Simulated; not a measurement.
Results of a calculation; reference values are marked as such.
Isoelectronic series with 1 electrons, all held in the configuration 1s1, which need not be the ground one along the series. Level of theory: scalar-relativistic Kohn-Sham, LDA (Slater exchange, Perdew-Wang correlation), spin-polarised, spherical densities, point nucleus; open shells are filled with parallel spins first (spin-orbit coupling, left out, can overturn this in heavy ions) (a radial shooting solver on a logarithmic mesh with Libxc functionals). Total energies (hartree) and orbital eigenvalues (Ry):

ion     E (hartree)      1s up
Sn49+   -1292.39348  -2561.337
Ce57+    -1762.3039  -3496.870
Dy65+    -2318.4393  -4604.564
W73+     -2969.9046  -5902.542
Pb81+    -3729.0859  -7415.453
Th89+    -4613.3095  -9177.773
Cf97+    -5647.8422  -11239.76
Sg105+   -6871.8551  -13679.30
Fl113+   -8351.9872  -16628.80

Timing: 9 timed runs behind this took 0.02 to 0.03 s of wall time each (median 0.02 s), on one thread (processor not recorded).
